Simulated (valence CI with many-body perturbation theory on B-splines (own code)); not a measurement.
**Mc LXXVI: key properties**

Calculated by configuration interaction combined with many-body perturbation theory (CI+MBPT): four valence electrons over a frozen Dirac-Fock core [Kr], radial functions for each j: 7 s, 7 p, 8 d, 6 f, 4 g, 1 h, with the one-electron correlation potential Σ1, the two-electron term Σ2, the three-electron term Σ3, Breit, model QED; selected CI, second order for the rest, scaled by the run's own slope (own B-spline code, finite nucleus).

No measured spectrum was set against this ion. As an estimate, large intervals hold to a few tenths of a per cent, small ones and those within an open d or f shell to about a per cent. Excitations out of the core, of the other parity, are not computed and may begin above about 264 eV (a cautious bound); beyond it only levels of the ground parity were kept, without lifetimes. The start configuration was taken from a lighter ion of the sequence.

Levels are named by their leading jj configuration (3d3/2^4 stands for four electrons in 3d with j = 3/2), which in mixed levels can hold well under half, so a name can repeat and another be missing.

Rates and lifetimes use the calculated energies. Strong lines usually hold to 10 to 20 %, long lifetimes can be off by a factor of two.

(1) What is the ground level?

(2) How well does LS coupling describe the low levels?

(3) What is the ionisation energy?

Results:

(1) (4d3/2^4) J=0, composition 62 % 4d4 3P + 21 % 4d4 5D + 17 % 4d4 1S.

(2) Among the lowest 19 levels the leading LS term, summed over configurations, holds 50 % on average. For single configurations the figures are 50 % in LS and 100 % in jj coupling. Terms mix most in the J = 2 level at 186.26 eV, where the leading one holds 22 %.

(3) 6034.7 eV.

The run behind this needed 38 s of wall time on one thread of Intel Xeon at 2.3 GHz. The host was shared with other jobs, which can slow a run.
